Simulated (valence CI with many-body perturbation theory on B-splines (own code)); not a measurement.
The numbers below are computed, except where a source is named.
# Energy levels of Pa²⁰⁺

Method: valence CI with perturbative core correlation (CI+MBPT): three valence electrons over a frozen Dirac-Fock core [Xe] 4f14, a basis of 7 s, 7 p, 8 d, 6 f, 4 g, 1 h functions for each j, with the one-electron correlation potential Σ1 (screened to all orders), the two-electron term Σ2, the three-electron term Σ3, Breit, model QED; selected single and double excitations, second order for the rest, scaled by the run's own slope (own B-spline code, finite nucleus).

No measured levels were compared; by estimate terms of the open shell hold to 2 to 4 % of their energy, and close levels can change places. Only levels of the ground parity were solved; by the run's estimate the other parity begins above the list, which can be wrong where configurations are misplaced.

Levels 1 to 19 of 19, with energies above the lowest level, (5d3/2^3) J=3/2. "Leading %" is the weight of the configuration and term that name the level; weights of strongly mixed levels are sums over their largest components and can fall short, so below about 35 % the name and the second component can differ from the true leading terms, or belong to a minority configuration. In the jj column 3d3/2^4 stands for four electrons in 3d with j = 3/2.

```
No.  Configuration  Term     J  E (cm⁻¹)  Leading %             Leading jj  Second component      g
  1            5d³    ⁴F   3/2       0.0         51         5d3/2^3 (96 %)       35 % 5d³ ²D  0.684
  2            5d³    ⁴F   5/2     62798         85   5d3/2^2 5d5/2 (98 %)       13 % 5d³ ²D  1.054
  3            5d³    ⁴P   3/2     73353         40   5d3/2^2 5d5/2 (97 %)       29 % 5d³ ²P  1.214
  4            5d³    ²G   7/2     79674         46   5d3/2^2 5d5/2 (94 %)       39 % 5d³ ⁴F  1.062
  5            5d³    ²H   9/2     81513         43   5d3/2^2 5d5/2 (98 %)       42 % 5d³ ²G  1.055
  6            5d³    ⁴P   1/2     81911         60   5d3/2^2 5d5/2 (99 %)       40 % 5d³ ²P  1.872
  7            5d³    ⁴P   5/2    116610         46   5d3/2^2 5d5/2 (89 %)       34 % 5d³ ²D  1.314
  8            5d³    ⁴F   7/2    142010         59   5d3/2 5d5/2^2 (96 %)       38 % 5d³ ²G  1.102
  9            5d³    ⁴F   9/2    149360         53   5d3/2 5d5/2^2 (96 %)       42 % 5d³ ²H  1.141
 10            5d³    ⁴P   3/2    156770         41   5d3/2 5d5/2^2 (99 %)       39 % 5d³ ²D  1.135
 11            5d³    ²P   1/2    161350         60   5d3/2 5d5/2^2 (99 %)       40 % 5d³ ⁴P  1.461
 12            5d³    ²D   5/2    165440         42   5d3/2 5d5/2^2 (89 %)       30 % 5d³ ⁴P  1.241
 13            5d³    ²H  11/2    166000        100  5d3/2 5d5/2^2 (100 %)                    1.089
 14            5d³    ²D   5/2    177260         46   5d3/2 5d5/2^2 (96 %)       39 % 5d³ ²F  1.106
 15            5d³    ²F   7/2    180150         82   5d3/2 5d5/2^2 (97 %)       16 % 5d³ ²G  1.101
 16            5d³    ²D   3/2    209580         68   5d3/2 5d5/2^2 (87 %)       25 % 5d³ ²P  0.953
 17            5d³    ²G   9/2    227560         53         5d5/2^3 (97 %)       33 % 5d³ ⁴F  1.153
 18            5d³    ²D   3/2    250670         55         5d5/2^3 (87 %)       32 % 5d³ ²P  1.072
 19            5d³    ²D   5/2    268010         63         5d5/2^3 (94 %)       22 % 5d³ ²F  1.164
```

The ionisation energy to 5d² ³F2 of the next ion comes out as 489.31 eV (NIST: 488 ± 4 eV (theoretical)). All 19 levels together are meant to be complete up to 278730 cm⁻¹.

Cost: the run behind this took 54 s on one thread of Arm Neoverse V2. The host was shared with other jobs, which can slow a run.
